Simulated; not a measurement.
Reactions of `[F][Ge]([F])([Cl])[SeH]`.

Calculated with an electronic-structure code (gas phase, PBE0-D4/def2-TZVP geometries, no zero-point term in ΔE). CCSD(T)/CBS adds triple-zeta CCSD(T) − MP2 to the extrapolated MP2 energy (def2 sets, frozen cores). This one scheme is used for every species. DFT in def2-TZVPP. B3LYP here is the variant with VWN-RPA as its local correlation; programs differ in this. Elements past krypton have def2 core potentials. For Ge, Mo, Se outer-core shells are correlated without core-valence functions, which leaves a few kJ/mol of doubt a bond. Scalar relativity is left out up to krypton. One conformer a species, not always the lowest. Close contacts that the SMILES don't draw, and that count in the energies: Cl···Al 2.59 Å in `[OH][Al]([F])[CH2]Cl`; Se···Al 2.74 Å in `[OH][Al]([F])[CH2][SeH]`.

```json
{"reaction": "`[F][Ge]([F])([Cl])[SeH]` + `C1OCS1` → `[SeH]C1OCS1` + `[F][GeH]([F])[Cl]`", "B3LYP-D4 (kcal/mol)": "21.0", "HF/CBS(def2) (kcal/mol)": "23.9", "B2PLYP (kcal/mol)": "21.0", "CCSD(T)/CBS(def2) (kcal/mol)": "20.7"}
{"reaction": "`[F][Ge]([F])([Cl])[SeH]` + `B1[SiH2]S1` → `[SeH][SiH]1BS1` + `[F][GeH]([F])[Cl]`", "B3LYP-D4 (kcal/mol)": "-1.7", "HF/CBS(def2) (kcal/mol)": "-2.1", "B2PLYP (kcal/mol)": "-2.2", "CCSD(T)/CBS(def2) (kcal/mol)": "-2.9"}
{"reaction": "`[F][Ge]([F])([Cl])[SeH]` + NH₃ → `[NH2][Ge]([F])([F])[Cl]` + H₂Se", "B3LYP-D4 (kcal/mol)": "9.4", "HF/CBS(def2) (kcal/mol)": "5.0", "B2PLYP (kcal/mol)": "8.0", "CCSD(T)/CBS(def2) (kcal/mol)": "8.0"}
{"reaction": "`[F][Ge]([F])([Cl])[SeH]` + `[OH][Al]([F])[CH2]Cl` → `[F][Ge]([F])([Cl])[Cl]` + `[OH][Al]([F])[CH2][SeH]`", "B3LYP-D4 (kcal/mol)": "-7.5", "HF/CBS(def2) (kcal/mol)": "-9.2", "B2PLYP (kcal/mol)": "-8.6", "CCSD(T)/CBS(def2) (kcal/mol)": "-9.1"}
{"reaction": "`[F][Ge]([F])([Cl])[SeH]` + `CB(N)Cl` → `[NH2][Ge]([F])([F])[Cl]` + `CB(Cl)[SeH]`", "B3LYP-D4 (kcal/mol)": "24.1", "HF/CBS(def2) (kcal/mol)": "23.0", "B2PLYP (kcal/mol)": "22.6", "CCSD(T)/CBS(def2) (kcal/mol)": "20.8"}
{"reaction": "`[F][Ge]([F])([Cl])[SeH]` + `C[N]=[Mo]([F])([F])([F])[O]C` → `C[O][Ge]([F])([Cl])[SeH]` + `C[N]=[Mo]([F])([F])([F])[F]`", "B3LYP-D4 (kcal/mol)": "1.0", "HF/CBS(def2) (kcal/mol)": "-0.2", "B2PLYP (kcal/mol)": "1.5", "CCSD(T)/CBS(def2) (kcal/mol)": "1.1"}
{"reaction": "`[F][Ge]([F])([Cl])[SeH]` + `N[SiH](F)F` → `[F][Ge]([F])([F])[Cl]` + `N[SiH](F)[SeH]`", "B3LYP-D4 (kcal/mol)": "25.3", "HF/CBS(def2) (kcal/mol)": "24.2", "B2PLYP (kcal/mol)": "24.5", "CCSD(T)/CBS(def2) (kcal/mol)": "24.4"}
```

Largest T1 diagnostic: 0.021, for `C[N]=[Mo]([F])([F])([F])[O]C`.

Wall-clock times of runs on species here (3 to 14 atoms): PBE0-D4/def2-TZVPP single point (20 runs), 0.46 to 15 s each on 2 to 8 threads, plus one NVIDIA H100 GPU for 2 of the runs; B3LYP-D4/def2-TZVPP single point (20 runs), 0.81 to 17 s each on 2 to 8 threads, plus one NVIDIA H100 GPU for 2 of the runs; PBE0-D4/def2-TZVP relaxation (20 runs), 2.4 s to 2.1 min each on 2 to 8 threads, plus one NVIDIA H100 GPU for 2 of the runs; CCSD(T)/def2-TZVPP single point (20 runs), 1.4 s to 7.9 min each on 2 to 8 threads, plus one NVIDIA H100 GPU for 4 of the runs; PBE0-D4/def2-TZVP vibrational analysis (17 runs), 4.5 s to 2.7 min each on 2 to 8 threads. They ran on various AMD EPYC, Arm Neoverse and Intel Xeon processors (where recorded). Some hosts and some GPUs were shared, so the times are rough. The program was a development build.
